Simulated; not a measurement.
# Molecular dynamics of BH7N2O

Input file:

```yaml
crystal:
  periodic: [false, false, false]
  atoms:
    - { symbol: B, position_ang: [-0.093369, 0.335609, 0.03758] }
    - { symbol: H, position_ang: [-0.367993, -0.231756, 1.396434] }
    - { symbol: O, position_ang: [1.216963, -0.0315, -0.289464] }
    - { symbol: H, position_ang: [1.236021, -0.740735, -0.940073] }
    - { symbol: "N", position_ang: [-1.203058, 0.057112, -0.875707] }
    - { symbol: H, position_ang: [-1.296072, -0.922372, -1.138605] }
    - { symbol: H, position_ang: [-2.119789, 0.363862, -0.558684] }
    - { symbol: "N", position_ang: [-0.12922, 1.796657, 0.658438] }
    - { symbol: H, position_ang: [-0.842628, 2.434403, 0.308011] }
    - { symbol: H, position_ang: [0.790581, 2.23463, 0.68113] }
    - { symbol: H, position_ang: [-0.339432, 0.860288, 1.488441] }
basis:
  gaussian: { orbitals: def2-SVP }
hamiltonian:
  xc: r2scan
  dispersion: d4
md:
  timestep: 0.5
  n_steps: 200
  ensemble: nve
  temperature: 300.0
  initial_velocities: maxwell_boltzmann
  seed: 2976
```

Command:

```bash
$ dft run input.yaml --threads 2 --pin off --max-ram 3072MiB --backend cpu --events-out ev --progress --plain --runs-dir out
```

It starts at the highest image of a converged band. Of that band: Neighbouring images differ by up to 1.7 eV, so the band resolves the path poorly. A vibrational analysis at the climbing image gives 2 clearly imaginary modes (1375i, 97i cm⁻¹): a point of higher order, so a lower path passes nearby.

Output, in part (step lines, the closing report, with atoms numbered from 0):

```
md step     0: t =     0.00 fs  T =   300.0 K  F+E_penalty+E_count = -5810.74328964 eV  E_kin = 0.349002 eV  conserved = -5810.39428764 eV  (29 SCF iters)
md step     1: t =     0.50 fs  T =   290.2 K  F+E_penalty+E_count = -5810.73169433 eV  E_kin = 0.337594 eV  conserved = -5810.39410003 eV  (31 SCF iters)
md step     2: t =     1.00 fs  T =   265.3 K  F+E_penalty+E_count = -5810.70202097 eV  E_kin = 0.308614 eV  conserved = -5810.39340687 eV  (31 SCF iters)
md step     3: t =     1.50 fs  T =   234.4 K  F+E_penalty+E_count = -5810.66524566 eV  E_kin = 0.272717 eV  conserved = -5810.39252825 eV  (30 SCF iters)
md step     4: t =     2.00 fs  T =   208.8 K  F+E_penalty+E_count = -5810.63492690 eV  E_kin = 0.242953 eV  conserved = -5810.39197360 eV  (31 SCF iters)
md step     5: t =     2.50 fs  T =   195.5 K  F+E_penalty+E_count = -5810.61955985 eV  E_kin = 0.227489 eV  conserved = -5810.39207059 eV  (30 SCF iters)
md step     6: t =     3.00 fs  T =   193.4 K  F+E_penalty+E_count = -5810.61773520 eV  E_kin = 0.225045 eV  conserved = -5810.39269011 eV  (32 SCF iters)
md step     7: t =     3.50 fs  T =   194.8 K  F+E_penalty+E_count = -5810.62000828 eV  E_kin = 0.226635 eV  conserved = -5810.39337302 eV  (32 SCF iters)
[... lines left out ...]
Total energy: -5812.00619865 eV, -213.5872882813 hartree
Atom 0 at     0.030242     0.840934    -0.531209 Å, force    -0.974860    -2.652477     2.710931 eV/Å
Atom 1 at    -1.904752    -6.187157     7.799513 Å, force     0.044431     0.327819    -0.957421 eV/Å
Atom 2 at     1.248050     0.091393    -0.262218 Å, force    -1.460488    -0.103099    -1.904084 eV/Å
Atom 3 at     1.253596    -0.780137    -0.740821 Å, force    -0.061874     1.269142     0.669046 eV/Å
Atom 4 at    -1.283719     0.062397    -0.709582 Å, force     2.087493     0.206112    -0.706662 eV/Å
Atom 5 at    -1.256395    -0.958858    -0.961295 Å, force     0.006810     1.570588     0.246873 eV/Å
Atom 6 at    -2.109538     0.520985    -1.098555 Å, force     0.268035    -0.173982     0.071018 eV/Å
Atom 7 at     0.023815     2.129378     0.093155 Å, force     0.357323    -0.912838    -1.267509 eV/Å
Atom 8 at    -0.796680     2.687542     0.215193 Å, force    -0.272586     0.411334    -0.012284 eV/Å
Atom 9 at     0.919731     2.580801     0.182847 Å, force     0.050122     0.385143     0.192658 eV/Å
Atom 10 at    -1.870008    -5.931489     7.053762 Å, force    -0.044407    -0.327742     0.957434 eV/Å
Dipole moment:    -0.263537     0.013238    -0.347875 e Å
```

The steps, from the saved trajectory:

```csv
time (fs),T (K),potential energy less start (eV),conserved less start (meV/atom)
0,300,0.000,0.00
3,193,0.126,0.15
6,107,0.227,0.20
9,164,0.159,0.05
12,161,0.164,0.14
15,188,0.133,0.20
18,396,-0.111,0.11
21,759,-0.532,0.18
24,1314,-1.179,0.07
27,1702,-1.631,-0.01
30,1784,-1.726,0.08
33,1707,-1.635,0.12
36,1547,-1.448,0.15
39,1428,-1.310,0.15
42,1413,-1.294,0.07
45,1409,-1.289,0.12
48,1426,-1.308,0.21
51,1581,-1.489,0.10
54,1745,-1.680,0.07
57,1811,-1.757,0.11
60,1798,-1.743,0.04
63,1609,-1.522,0.13
66,1413,-1.292,0.19
69,1375,-1.249,0.09
72,1431,-1.315,0.06
75,1491,-1.384,0.16
78,1614,-1.528,0.12
81,1699,-1.626,0.08
84,1738,-1.672,0.07
87,1699,-1.626,0.11
90,1615,-1.529,0.10
93,1486,-1.378,0.14
96,1378,-1.253,0.17
99,1386,-1.262,0.10
```

All steps were run. The conserved energy stayed within 0.23 meV per atom of its start (net change 0.19 meV per atom), so the integration is sound. The kinetic energy rose, since the run started high on the potential surface and went downhill. It ends in pieces (BH5N2O + H2), so much of that is their flight and rotation, not heat. A run of 0.1 ps of so small a system gives no equilibrium averages. The orbitals stay closed-shell, which can raise the energy where a bond breaks towards radicals; this wasn't checked here.

Between its relaxed ends the band would form B1–N8, H2–H11 and break B1–H2, N8–H11. These pairs go: B1–N8 1.59 → 1.43 Å, H2–H11 1.10 → 0.79 Å, B1–H2 1.50 → 11.07 Å, N8–H11 1.27 → 10.82 Å. In the last frame they stand as after the step (other bonds may differ from the relaxed reactants and products). It ends as BH5N2O + H2. Pairs count as bonded within 1.25 times the sum of covalent radii (0.12 Å more for H–H).

Last frame:

```xyz
11
Properties=species:S:1:pos:R:3
B 0.030 0.841 -0.531
H -1.905 -6.187 7.800
O 1.248 0.091 -0.262
H 1.254 -0.780 -0.741
N -1.284 0.062 -0.710
H -1.256 -0.959 -0.961
H -2.110 0.521 -1.099
N 0.024 2.129 0.093
H -0.797 2.688 0.215
H 0.920 2.581 0.183
H -1.870 -5.931 7.054
```

The run took 4 min on 2 threads of INTEL(R) XEON(R) PLATINUM 8581C CPU @ 2.10GHz (Emerald Rapids) (shared host), peak memory 0.17 GiB.
